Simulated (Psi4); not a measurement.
C₂H₆B, charge +1, singlet, geometry from GFN2-xTB (a state made from the parent by changing its charge). Base run: CCSD(T)/STO-3G (Psi4).

The Psi4 input:
```
memory 2 GB

molecule mol {
1 1
C     1.466451   -0.103800    0.026186
B     0.000000    0.000000   -0.000000
C    -1.466451    0.103800   -0.026186
H     1.842185   -0.954529   -0.554860
H     1.962208    0.784280   -0.383778
H     1.864918   -0.231041    1.039875
H    -1.958855   -0.698401    0.536436
H    -1.877252    0.056299   -1.041823
H    -1.833204    1.043393    0.404150
}

set {
  basis sto-3g
  reference rhf
}

energy('ccsd(t)')
print_variables()
```

Variants of this job, named by their change:

| change | ΔE vs base (kcal/mol) | MP2 correlation (Eh) | basis functions | outcome |
|---|---|---|---|---|
| base | 0.000 | -0.13531 | 21 | converged |
| method = mp2 | 27.24 | -0.13528 | 21 | converged |
| method = cepa(1) | - | - | 21 | stopped with an error |
| puream = on | 0.000 | -0.13531 | 21 | converged |
| method = mp2.5 | … | -0.13528 | 21 | converged |
| freeze_core = on | … | … | 21 | converged |
| method = fno-ccsd(t) | - | - | 21 | stopped with an error |
| scf_type = pk; mp2_type = conv | 0.000 | -0.13531 | 21 | converged |
| method = qcisd(t) | - | - | 21 | stopped with an error |
| method = dlpno-mp2 | 27.25 | -0.13527 | 21 | converged |

**Question.** What belongs in the gaps?

**Answer.** 
- method = mp2.5, ΔE vs base (kcal/mol): 18.36
- freeze_core = on, ΔE vs base (kcal/mol): 0.93
- freeze_core = on, MP2 correlation (Eh): -0.13372

- method = cepa(1): ended with `Fatal Error: ndocc must be less than nvirt`
- method = fno-ccsd(t): ended with `Fatal Error: ndocc must be less than nvirt`
- method = qcisd(t): ended with `Fatal Error: ndocc must be less than nvirt`
